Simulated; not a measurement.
Pr IV, configuration [Xe] 4f1.75 6s0.25 (fractional occupations, a model configuration).

All-electron calculation, Dirac Kohn-Sham, SOGGA, spin-unpolarised, spherical densities, finite nucleus; open shells fill j = l - 1/2 first; Fermi nuclear charge, rms radius 4.8919 fm. Program: a radial shooting solver on a logarithmic mesh with Libxc functionals.

Energy parts (eV):
part                      energy
total                 -251346.24
kinetic                270320.82
electron-nucleus      -611616.15
Hartree                 95708.97
exchange-correlation    -5759.88

Orbitals (lengths in bohr, moments of r in powers of bohr):
| orbital | occ. | eigenvalue (eV) | <r^4> | <r> |
|---|---|---|---|---|
| 1s1/2 | 2 | -41787.70 | 1.648e-06 | 0.02410 |
| 2s1/2 | 2 | -6747.848 | 0.0002694 | 0.1026 |
| 2p1/2 | 2 | -6380.219 | 0.0001689 | 0.08607 |
| 2p3/2 | 4 | -5898.376 | 0.0002124 | 0.09238 |
| 3s1/2 | 2 | -1482.495 | 0.01089 | 0.2721 |
| 3p1/2 | 2 | -1325.998 | 0.01009 | 0.2618 |
| 3p3/2 | 4 | -1230.572 | 0.01199 | 0.2741 |
| 3d3/2 | 4 | -957.0698 | 0.009082 | 0.2453 |
| 3d5/2 | 6 | -936.5036 | 0.009583 | 0.2492 |
| 4s1/2 | 2 | -321.0352 | 0.2759 | 0.6212 |
| 4p1/2 | 2 | -262.3663 | 0.3213 | 0.6384 |
| 4p3/2 | 4 | -241.6216 | 0.3799 | 0.6659 |
| 4d3/2 | 4 | -145.0930 | 0.5743 | 0.7162 |
| 4d5/2 | 6 | -141.4237 | 0.6059 | 0.7259 |
| 5s1/2 | 2 | -67.0498 | 8.253 | 1.460 |
| 5p1/2 | 2 | -50.5492 | 12.80 | 1.614 |
| 5p3/2 | 4 | -47.3291 | 15.21 | 1.686 |
| 4f5/2 | 1.75 | -32.2100 | 3.718 | 0.9880 |
| 4f7/2 | 0 | -31.7977 | 3.859 | 0.9967 |
| 6s1/2 | 0.25 | -21.4581 | 211.2 | 3.324 |

The highest occupied level is 6s1/2 at -21.458 eV. The configuration is held as typed, so some empty levels lie below it. The density falls to 0.001 e/bohr^3 at r = 3.63 bohr. The electron density at the nucleus is 4.163e+05 e/bohr^3.

Timing: the calculation behind this took 0.14 s (wall time) on one thread (processor not recorded).
